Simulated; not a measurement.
Consider the formal exchange of groups at the Si–Si bond: `B[SiH](N)[SiH2]F` + `C=CCCl` → `B[SiH](N)Cl` + `C=CC[SiH2]F`.

Calculated with an electronic-structure code (gas phase, PBE0-D4/def2-TZVP geometries, no zero-point term in ΔE). CCSD(T)/CBS is the MP2 limit (def2-TZVPP, def2-QZVPP) plus CCSD(T) − MP2 in def2-TZVPP, frozen cores. Functionals use def2-TZVPP. B3LYP here is the variant with VWN-RPA as its local correlation; programs differ in this. One conformer a species, not always the lowest. Close contacts that the SMILES don't draw, and that count in the energies: Cl···B 2.18 Å in `B[SiH](N)Cl`.

`B[SiH](N)[SiH2]F`:

```xyz
12

B     0.022    1.414    1.413
Si   -0.228   -0.341    0.508
N     1.099   -1.424    0.705
Si   -0.529    0.153   -1.772
F     0.617    1.152   -2.300
H    -0.872    2.209    1.370
H     1.031    1.741    1.966
H    -1.569   -0.892    0.907
H     1.616   -1.437    1.568
H     1.118   -2.322    0.252
H    -1.841    0.819   -1.998
H    -0.463   -1.072   -2.618
```

`C=CCCl`:

```xyz
9

C    -0.868    0.032    1.123
C    -0.540    0.009   -0.160
C     0.856    0.122   -0.648
Cl    1.333   -1.339   -1.575
H    -1.901   -0.034    1.445
H    -0.114    0.119    1.899
H    -1.307   -0.092   -0.923
H     1.563    0.224    0.174
H     0.978    0.959   -1.336
```

`B[SiH](N)Cl`:

```xyz
9

B     0.295    0.076    1.567
Si   -0.508   -0.268   -0.164
N    -0.264    0.683   -1.538
Cl    1.186   -1.565    0.435
H    -0.154   -0.430    2.549
H     1.156    0.901    1.634
H    -1.585   -1.231   -0.478
H    -0.504    0.375   -2.466
H     0.378    1.458   -1.539
```

`C=CC[SiH2]F`:

Cartesian coordinates in Å:
```
C 0.388 1.940 -0.162
C 0.091 0.916 0.630
C -0.821 -0.210 0.276
Si 0.227 -1.622 -0.360
F -0.671 -2.937 -0.553
H 1.090 2.705 0.145
H -0.067 2.052 -1.142
H 0.580 0.848 1.600
H -1.530 0.080 -0.505
H -1.395 -0.550 1.143
H 1.303 -1.951 0.607
H 0.806 -1.271 -1.680
```

(1) Is it downhill or uphill in electronic energy at CCSD(T)/CBS, and by how much? (Best estimate.)

(2) What do these levels give: B3LYP-D4, ωB97M-V, B2PLYP, B3LYP, MP2/def2-QZVPP, HF/CBS(def2)? (An estimate is asked.)

Largest T1 diagnostic among the species: 0.013.

Results:

(1) The program gave: Downhill: ΔE = -43.4 kcal/mol.

(2) Computed: B3LYP-D4 -42.0, ωB97M-V -46.3, B2PLYP -43.4, B3LYP -41.5, MP2/def2-QZVPP -47.5, HF/CBS(def2) -36.0 kcal/mol.

In def2-TZVPP, CCSD(T) changes the Hartree–Fock value by −7.2 kcal/mol (the triples alone add −1.3 kcal/mol) and MP2 changes it by −11.4 kcal/mol.

Wall times of runs on species here (9 to 12 atoms): PBE0-D4/def2-TZVPP single point (4 runs), 1.6 to 4.6 s each on 2 to 4 threads; B3LYP-D4/def2-TZVPP single point (4 runs), 2.5 to 6.5 s each on 2 to 4 threads; wB97M-V/def2-TZVPP single point (4 runs), 6 to 16 s each on 2 to 4 threads; MP2/def2-QZVPP single point (4 runs), 2.4 to 30 s each on 2 to 4 threads, plus one NVIDIA H100 GPU for one of the runs; CCSD(T)/def2-TZVPP single point (4 runs), 2.2 s to 3.7 min each on 2 to 4 threads, plus one NVIDIA H100 GPU for one of the runs; PBE0-D4/def2-TZVP vibrational analysis (3 runs), 64 to 88 s each on 2 to 4 threads, plus one NVIDIA H100 GPU for one of the runs. They ran on various AMD EPYC and Arm Neoverse processors. The hosts and some GPUs were shared, and the program was a development build.
